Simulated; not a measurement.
Values are calculated unless marked as measured or tabulated.
Q: The table gives one normalised radial function P(r) = r R(r) (large component) of Og in [Rn] 5f14 6d9.5 7s2 7p6 7d0.5 (r in bohr). Level of theory: Dirac Kohn-Sham, BLYP, spin-unpolarised, spherical densities, point nucleus; open shells fill j = l - 1/2 first (a radial shooting solver on a logarithmic mesh with Libxc functionals).

r	P
0.0008901	0.0001
0.00107	0.0002
0.001286	0.0003
0.001546	0.0004
0.001858	0.0006
0.002233	0.0008
0.002685	0.0012
0.003227	0.0018
0.003879	0.0027
0.004662	0.0040
0.005604	0.0060
0.006736	0.0090
0.008033	0.0131
0.009656	0.0195
0.01161	0.0287
0.01395	0.0420
0.01677	0.0606
0.02016	0.0859
0.02423	0.1189
0.02912	0.1596
0.03501	0.2059
0.04208	0.2519
0.05058	0.2871
0.0608	0.2958
0.07308	0.2598
0.08784	0.1648
0.1056	0.0110
0.1269	-0.1749
0.1526	-0.3355
0.1834	-0.3956
0.2204	-0.2959
0.2649	-0.0378
0.3185	0.2896
0.3828	0.5311
0.4601	0.5403
0.5531	0.2697
0.6648	-0.1910
0.7991	-0.6634
0.9606	-0.9783
1.155	-1.0550
1.388	-0.9217
1.668	-0.6759
2.005	-0.4213
2.41	-0.2230
2.874	-0.1032
3.455	-0.0382
4.153	-0.0114
4.992	-0.0026
6	-0.0004
7.212	-0.0001
8.669	0.0000
10.42	0.0000
12.53	0.0000
15.06	0.0000
18.1	0.0000
21.75	0.0000
26.15	0.0000
31.43	0.0000
37.78	0.0000
45.41	0.0000

Which n and l does it have? It may be an empty orbital.

A: n = 6, l = 2: the number of nodes gives n - l - 1 = 3, the rise at small r points to l (for j = l - 1/2 the large component starts as r^gamma with gamma = sqrt(l^2 - (Z/c)^2) = 1.81 and the r^(l+1) term takes over further out; the orbital of l - 1 with the same j starts with the same power, but with a larger coefficient, and does not steepen), and the extent must fit the shell. The curve is that of 6d3/2; the two j differ most near the nucleus, where j = l - 1/2 has the larger amplitude, and in heavy atoms j = l - 1/2 is also the more compact. 6d3/2: eigenvalue -42.972 eV, 3 radial nodes at r = 0.107, 0.271, 0.619 bohr, <r> = 1.26 bohr, 90 % of the charge inside 1.82 bohr.

Cost: the calculation behind this took 0.25 s of wall time on one thread of Arm Neoverse V2. The host was shared with other jobs, which can slow a run.
